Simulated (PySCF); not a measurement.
Members of one series of related molecules.

All values: PBE0/pcSseg-1 (PySCF) at GFN2-xTB geometries, gas phase, one conformer each.

**Question.** Rank by dipole moment, highest first.
A. `[CH3:1][SiH2:2][C@@H:3]([CH2:4][C:5]#[N:6])[O:7][CH:8]1[CH2:9][CH2:10]1` with C1–Si2–C3–C4 -59°, Si2–C3–C4–C5 -166°, Si2–C3–O7–C8 167°, C3–O7–C8–C9 172°
B. `[CH3:1][SiH2:2][C@H:3]([O:4][CH:5]1[CH2:6][CH2:7]1)[C:8]([NH2:9])=[O:10]` with C1–Si2–C3–O4 179°, Si2–C3–O4–C5 154°, C3–O4–C5–C6 -152°, Si2–C3–C8–N9 96°, C3–C8–N9–H 2° and -177°
C. `[H]/[N:5]=[CH:4]/[C@@H:3]([SiH2:2][CH3:1])[O:6][CH:7]1[CH2:8][CH2:9]1` with C1–Si2–C3–C4 -173°, Si2–C3–C4–N5 90°, Si2–C3–O6–C7 -160°, C3–O6–C7–C8 152°
D. `[CH3:1][O:2][C@H:3]([O:4][CH:5]1[CH2:6][CH2:7]1)[SiH2:8][CH3:9]` with C1–O2–C3–O4 -83°, O2–C3–O4–C5 80°, C3–O4–C5–C6 -110°, O2–C3–Si8–C9 59°
E. `[CH3:1][SiH2:2][C@H:3]([CH2:4][F:5])[O:6][CH:7]1[CH2:8][CH2:9]1` with C1–Si2–C3–C4 -173°, Si2–C3–C4–F5 168°, Si2–C3–O6–C7 -155°, C3–O6–C7–C8 80°

**Answer.** A (3.07 D), B (2.53 D), D (1.95 D), E (1.30 D), C (1.14 D).

All values together:

| SMILES | change | formula | μ (D) | HOMO (eV) | LUMO (eV) | lowest IAO charge (e) | highest IAO charge (e) | lowest Hirshfeld charge (e) | highest Hirshfeld charge (e) |
| --- | --- | --- | --- | --- | --- | --- | --- | --- | --- |
| C[SiH2]COC1CC1 | parent | C5H12OSi | 1.17 | -7.21 | 1.31 | -0.716 (C) | +0.785 (Si) | -0.212 (C) | +0.346 (Si) |
| C[SiH2][C@H](OC1CC1)C(N)=O | H on C replaced by CONH2 | C6H13NO2Si | 2.53 | -6.99 | 0.48 | -0.723 (C) | +0.790 (Si) | -0.302 (O) | +0.343 (Si) |
| C[SiH2][C@H](OC1CC1)C(C)=O | H on C replaced by COCH3 | C7H14O2Si | 1.99 | -6.88 | -0.52 | -0.725 (C) | +0.787 (Si) | -0.243 (O) | +0.348 (Si) |
| CO[C@H](OC1CC1)[SiH2]C | H on C replaced by OCH3 | C6H14O2Si | 1.95 | -7.09 | 1.29 | -0.712 (C) | +0.794 (Si) | -0.210 (C) | +0.333 (Si) |
| C[SiH2][C@@H](CC#N)OC1CC1 | H on C replaced by CH2CN | C7H13NOSi | 3.07 | -7.26 | 0.53 | -0.716 (C) | +0.778 (Si) | -0.229 (N) | +0.346 (Si) |
| C[SiH2][C@H](CF)OC1CC1 | H on C replaced by CH2F | C6H13FOSi | 1.30 | -7.27 | 0.93 | -0.710 (C) | +0.772 (Si) | -0.210 (C) | +0.343 (Si) |
| [H]/N=C/[C@H](OC1CC1)[SiH2]C | H on C replaced by CH=NH | C6H13NOSi | 1.14 | -7.18 | -0.25 | -0.713 (C) | +0.787 (Si) | -0.237 (N) | +0.345 (Si) |

Conformers: `[CH3:1][SiH2:2][CH2:3][O:4][CH:5]1[CH2:6][CH2:7]1` with C1–Si2–C3–O4 -64°, Si2–C3–O4–C5 178°, C3–O4–C5–C6 -84°; `[CH3:1][SiH2:2][C@H:3]([O:4][CH:5]1[CH2:6][CH2:7]1)[C:8]([NH2:9])=[O:10]` with C1–Si2–C3–O4 179°, Si2–C3–O4–C5 154°, C3–O4–C5–C6 -152°, Si2–C3–C8–N9 96°, C3–C8–N9–H 2° and -177°; `[CH3:1][SiH2:2][C@H:3]([O:4][CH:5]1[CH2:6][CH2:7]1)[C:8]([CH3:9])=[O:10]` with C1–Si2–C3–O4 177°, Si2–C3–O4–C5 147°, C3–O4–C5–C6 -84°, Si2–C3–C8–C9 94°; `[CH3:1][O:2][C@H:3]([O:4][CH:5]1[CH2:6][CH2:7]1)[SiH2:8][CH3:9]` with C1–O2–C3–O4 -83°, O2–C3–O4–C5 80°, C3–O4–C5–C6 -110°, O2–C3–Si8–C9 59°; `[CH3:1][SiH2:2][C@@H:3]([CH2:4][C:5]#[N:6])[O:7][CH:8]1[CH2:9][CH2:10]1` with C1–Si2–C3–C4 -59°, Si2–C3–C4–C5 -166°, Si2–C3–O7–C8 167°, C3–O7–C8–C9 172°; `[CH3:1][SiH2:2][C@H:3]([CH2:4][F:5])[O:6][CH:7]1[CH2:8][CH2:9]1` with C1–Si2–C3–C4 -173°, Si2–C3–C4–F5 168°, Si2–C3–O6–C7 -155°, C3–O6–C7–C8 80°; `[H]/[N:5]=[CH:4]/[C@@H:3]([SiH2:2][CH3:1])[O:6][CH:7]1[CH2:8][CH2:9]1` with C1–Si2–C3–C4 -173°, Si2–C3–C4–N5 90°, Si2–C3–O6–C7 -160°, C3–O6–C7–C8 152°.

**Question.** Give the shifts from the parent, `C[SiH2]COC1CC1`.

**Answer.** 
```tsv
SMILES	change in μ (D)	change in HOMO (eV)	change in LUMO (eV)
C[SiH2][C@H](OC1CC1)C(N)=O	+1.36	+0.22	-0.83
C[SiH2][C@H](OC1CC1)C(C)=O	+0.82	+0.33	-1.83
CO[C@H](OC1CC1)[SiH2]C	+0.78	+0.12	-0.02
C[SiH2][C@@H](CC#N)OC1CC1	+1.90	-0.05	-0.78
C[SiH2][C@H](CF)OC1CC1	+0.13	-0.06	-0.38
[H]/N=C/[C@H](OC1CC1)[SiH2]C	-0.03	+0.03	-1.56
```

Run times: 7 timed runs behind this (PBE0/pcSseg-1 NMR shielding; inputs of 19 to 24 atoms) took 49 s to 1.8 min of wall time each (median 89 s), on one thread of Arm Neoverse N1. The hosts were shared with other jobs.
